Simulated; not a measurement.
def2 core potentials replace the inner electrons of Sn.

drum (HSn)5(isopropylSn)O6(HCO2)6 (charge 0, multiplicity 1)

All values below come from PBE0-D3(BJ)/def2-SVP // PBE-D3(BJ)/def2-SVP.

The HOMO is -7.58 eV. The dipole moment is 0.326 e·Å, the LUMO is -1.73 eV and the HOMO–LUMO gap comes out as 5.85 eV. The total energy is -2991.1606 Ha. The cost comes out as roughly 3 core-minutes.

Bond lengths (Å): Sn1–O2 2.151, Sn1–O6 2.152, Sn1–O7 2.138, Sn1–Sn8 3.278, Sn1–Sn12 3.277, Sn1–O13 2.241, Sn1–O34 2.236, Sn1–C42 2.189, O2–Sn3 2.122, O2–Sn8 2.132, Sn3–O4 2.131, Sn3–Sn8 3.265, Sn3–O9 2.138, Sn3–Sn10 3.271, Sn3–O18 2.215, Sn3–O21 2.212, Sn3–H37 1.720, O4–Sn5 2.130, O4–Sn10 2.143, Sn5–O6 2.127, Sn5–Sn10 3.270, Sn5–O11 2.138, Sn5–Sn12 3.265, Sn5–O26 2.216, Sn5–O29 2.217, Sn5–H38 1.717, O6–Sn12 2.138, O7–Sn8 2.132, O7–Sn12 2.128, Sn8–O9 2.133, Sn8–O14 2.211, Sn8–O17 2.216, Sn8–H39 1.718, O9–Sn10 2.126, Sn10–O11 2.129, Sn10–O22 2.215, Sn10–O25 2.213, Sn10–H40 1.718, O11–Sn12 2.133, Sn12–O30 2.216, Sn12–O33 2.212, Sn12–H41 1.718, O13–C15 1.264, O14–C15 1.267, C15–H16 1.121, O17–C19 1.266, O18–C19 1.266, C19–H20 1.120, O21–C23 1.266, O22–C23 1.265, C23–H24 1.120, O25–C27 1.266, O26–C27 1.265, C27–H28 1.120, O29–C31 1.266, O30–C31 1.265, C31–H32 1.120, O33–C35 1.267, O34–C35 1.264, C35–H36 1.121, C42–C43 1.526, C42–C44 1.526, C42–H45 1.110, C43–H46 1.112, C43–H47 1.110, C43–H48 1.107, C44–H49 1.112, C44–H50 1.108, C44–H51 1.112. Bond angles (°): O2–Sn1–O6 104.6, O2–Sn1–O7 77.9, O2–Sn1–Sn8 39.8, O2–Sn1–Sn12 100.0, O2–Sn1–O13 86.3, O2–Sn1–O34 160.1, O2–Sn1–C42 99.9, O6–Sn1–O7 78.0, O6–Sn1–Sn8 99.9, O6–Sn1–Sn12 40.0, O6–Sn1–O13 158.6, O6–Sn1–O34 85.6, O6–Sn1–C42 102.5, O7–Sn1–Sn8 39.8, O7–Sn1–Sn12 39.7, O7–Sn1–O13 86.6, O7–Sn1–O34 87.9, O7–Sn1–C42 177.7, Sn8–Sn1–Sn12 72.9, Sn8–Sn1–O13 76.5, Sn8–Sn1–O34 122.4, Sn8–Sn1–C42 138.1, Sn12–Sn1–O13 120.7, Sn12–Sn1–O34 76.7, Sn12–Sn1–C42 141.2, O13–Sn1–O34 79.0, O13–Sn1–C42 93.6, O34–Sn1–C42 94.4, Sn1–O2–Sn3 131.5, Sn1–O2–Sn8 99.9, Sn3–O2–Sn8 100.3, O2–Sn3–O4 105.4, O2–Sn3–Sn8 40.0, O2–Sn3–O9 78.5, O2–Sn3–Sn10 100.6, O2–Sn3–O18 85.9, O2–Sn3–O21 160.1, O2–Sn3–H37 100.8, O4–Sn3–Sn8 100.3, O4–Sn3–O9 78.3, O4–Sn3–Sn10 40.2, O4–Sn3–O18 159.8, O4–Sn3–O21 85.9, O4–Sn3–H37 100.9, Sn8–Sn3–O9 40.1, Sn8–Sn3–Sn10 73.1, Sn8–Sn3–O18 77.3, Sn8–Sn3–O21 122.8, Sn8–Sn3–H37 139.4, O9–Sn3–Sn10 39.8, O9–Sn3–O18 87.9, O9–Sn3–O21 88.1, O9–Sn3–H37 178.7, Sn10–Sn3–O18 122.1, Sn10–Sn3–O21 77.2, Sn10–Sn3–H37 139.7, O18–Sn3–O21 78.9, O18–Sn3–H37 93.1, O21–Sn3–H37 92.9, Sn3–O4–Sn5 132.6, Sn3–O4–Sn10 99.9, Sn5–O4–Sn10 99.8, O4–Sn5–O6 104.5, O4–Sn5–Sn10 40.2, O4–Sn5–O11 78.3, O4–Sn5–Sn12 100.2, O4–Sn5–O26 86.3, O4–Sn5–O29 160.3, O4–Sn5–H38 101.3, O6–Sn5–Sn10 100.4, O6–Sn5–O11 78.5, O6–Sn5–Sn12 40.2, O6–Sn5–O26 160.3, O6–Sn5–O29 86.3, O6–Sn5–H38 101.8, Sn10–Sn5–O11 39.9, Sn10–Sn5–Sn12 73.2, Sn10–Sn5–O26 77.0, Sn10–Sn5–O29 122.3, Sn10–Sn5–H38 139.7, O11–Sn5–Sn12 40.1, O11–Sn5–O26 87.8, O11–Sn5–O29 87.9, O11–Sn5–H38 179.6, Sn12–Sn5–O26 122.5, Sn12–Sn5–O29 77.2, Sn12–Sn5–H38 140.3, O26–Sn5–O29 79.0, O26–Sn5–H38 91.9, O29–Sn5–H38 92.3, Sn1–O6–Sn5 132.5, Sn1–O6–Sn12 99.6, Sn5–O6–Sn12 99.9, Sn1–O7–Sn8 100.3, Sn1–O7–Sn12 100.4, Sn8–O7–Sn12 132.1, Sn1–Sn8–O2 40.3, Sn1–Sn8–Sn3 73.1, Sn1–Sn8–O7 39.9, Sn1–Sn8–O9 100.5, Sn1–Sn8–O14 77.7, Sn1–Sn8–O17 122.4, Sn1–Sn8–H39 139.7, O2–Sn8–Sn3 39.8, O2–Sn8–O7 78.4, O2–Sn8–O9 78.4, O2–Sn8–O14 88.7, O2–Sn8–O17 87.5, O2–Sn8–H39 178.7, Sn3–Sn8–O7 100.0, Sn3–Sn8–O9 40.2, Sn3–Sn8–O14 123.1, Sn3–Sn8–O17 77.1, Sn3–Sn8–H39 139.4, O7–Sn8–O9 104.8, O7–Sn8–O14 86.3, O7–Sn8–O17 160.1, O7–Sn8–H39 101.2, O9–Sn8–O14 160.7, O9–Sn8–O17 85.8, O9–Sn8–H39 100.5, O14–Sn8–O17 79.3, O14–Sn8–H39 92.6, O17–Sn8–H39 93.1, Sn3–O9–Sn8 99.7, Sn3–O9–Sn10 100.2, Sn8–O9–Sn10 132.1, Sn3–Sn10–O4 39.9, Sn3–Sn10–Sn5 73.3, Sn3–Sn10–O9 40.1, Sn3–Sn10–O11 100.3, Sn3–Sn10–O22 77.0, Sn3–Sn10–O25 122.5, Sn3–Sn10–H40 139.6, O4–Sn10–Sn5 39.9, O4–Sn10–O9 78.3, O4–Sn10–O11 78.2, O4–Sn10–O22 87.7, O4–Sn10–O25 88.2, O4–Sn10–H40 179.0, Sn5–Sn10–O9 100.5, Sn5–Sn10–O11 40.1, Sn5–Sn10–O22 122.0, Sn5–Sn10–O25 77.2, Sn5–Sn10–H40 139.8, O9–Sn10–O11 104.9, O9–Sn10–O22 86.0, O9–Sn10–O25 160.0, O9–Sn10–H40 101.1, O11–Sn10–O22 159.8, O11–Sn10–O25 86.3, O11–Sn10–H40 101.3, O22–Sn10–O25 78.8, O22–Sn10–H40 93.0, O25–Sn10–H40 92.6, Sn5–O11–Sn10 100.0, Sn5–O11–Sn12 99.7, Sn10–O11–Sn12 132.2, Sn1–Sn12–Sn5 73.5, Sn1–Sn12–O6 40.3, Sn1–Sn12–O7 39.9, Sn1–Sn12–O11 100.7, Sn1–Sn12–O30 122.9, Sn1–Sn12–O33 77.5, Sn1–Sn12–H41 139.4, Sn5–Sn12–O6 39.9, Sn5–Sn12–O7 100.4, Sn5–Sn12–O11 40.2, Sn5–Sn12–O30 77.1, Sn5–Sn12–O33 122.6, Sn5–Sn12–H41 139.4, O6–Sn12–O7 78.5, O6–Sn12–O11 78.4, O6–Sn12–O30 88.1, O6–Sn12–O33 88.4, O6–Sn12–H41 178.7, O7–Sn12–O11 104.8, O7–Sn12–O30 160.5, O7–Sn12–O33 86.6, O7–Sn12–H41 101.0, O11–Sn12–O30 86.0, O11–Sn12–O33 160.2, O11–Sn12–H41 100.7, O30–Sn12–O33 78.9, O30–Sn12–H41 92.7, O33–Sn12–H41 92.8, Sn1–O13–C15 128.5, Sn8–O14–C15 128.2, O13–C15–O14 129.1, O13–C15–H16 115.8, O14–C15–H16 115.2, Sn8–O17–C19 128.3, Sn3–O18–C19 127.9, O17–C19–O18 129.2, O17–C19–H20 115.4, O18–C19–H20 115.4, Sn3–O21–C23 128.1, Sn10–O22–C23 128.3, O21–C23–O22 129.1, O21–C23–H24 115.4, O22–C23–H24 115.5, Sn10–O25–C27 128.2, Sn5–O26–C27 128.4, O25–C27–O26 129.0, O25–C27–H28 115.4, O26–C27–H28 115.5, Sn5–O29–C31 128.1, Sn12–O30–C31 128.2, O29–C31–O30 129.1, O29–C31–H32 115.5, O30–C31–H32 115.5, Sn12–O33–C35 128.3, Sn1–O34–C35 128.3, O33–C35–O34 129.0, O33–C35–H36 115.2, O34–C35–H36 115.7, Sn1–C42–C43 109.9, Sn1–C42–C44 109.7, Sn1–C42–H45 101.5, C43–C42–C44 113.8, C43–C42–H45 110.8, C44–C42–H45 110.4, C42–C43–H46 109.9, C42–C43–H47 111.6, C42–C43–H48 111.9, H46–C43–H47 107.5, H46–C43–H48 108.0, H47–C43–H48 107.8, C42–C44–H49 111.9, C42–C44–H50 112.4, C42–C44–H51 110.1, H49–C44–H50 108.0, H49–C44–H51 106.4, H50–C44–H51 107.7.
